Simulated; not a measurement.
Starting geometry of a relaxation: GeCl4, start shape: square pyramidal with the centre at the apex.

```xyz
5

Ge     0.0000     0.0000     0.7391
Cl     1.9813     0.0000    -0.1848
Cl     0.0000     1.9813    -0.1848
Cl    -1.9813     0.0000    -0.1848
Cl     0.0000    -1.9813    -0.1848
```
Charge 0, spin multiplicity 1.

### Question
What does the optimisation end at, by PBE0/def2-TZVP, restricted as run?

### Answer
After 7 energy evaluations the energy has fallen by 73.4 kcal/mol and the intended bonds are there, in a shape that is square planar. The end point (D4h): first-order saddle, 115i cm⁻¹. The lowest imaginary mode moves mainly Cl2, Cl3, Cl4, Cl5.
Displaced along the imaginary mode, the structure relaxes by a further 53.0 kcal/mol and now the bonds are those of the previous point, in a shape that is tetrahedral (now against before: Cl–Ge 2.12 against 2.17 Å; sorted bond angles differing by up to 71°). The end point (Td): minimum.

Final geometry:
Distances (Å): Ge1–Cl2 2.117, Ge1–Cl3 2.117, Ge1–Cl4 2.117, Ge1–Cl5 2.117; angles (°): Cl2–Ge1–Cl3 109.5, Cl2–Ge1–Cl4 109.5, Cl2–Ge1–Cl5 109.5, Cl3–Ge1–Cl4 109.5, Cl3–Ge1–Cl5 109.5, Cl4–Ge1–Cl5 109.5.

Bonds are judged by distance (1.2 times the sum of covalent radii, 1.32 for bridging hydrogen, 1.5 where pieces are held stiffly; atoms across a flat four-ring of two O, N, S or halogen bridges, and doubly bridged s-block atoms, are not joined).
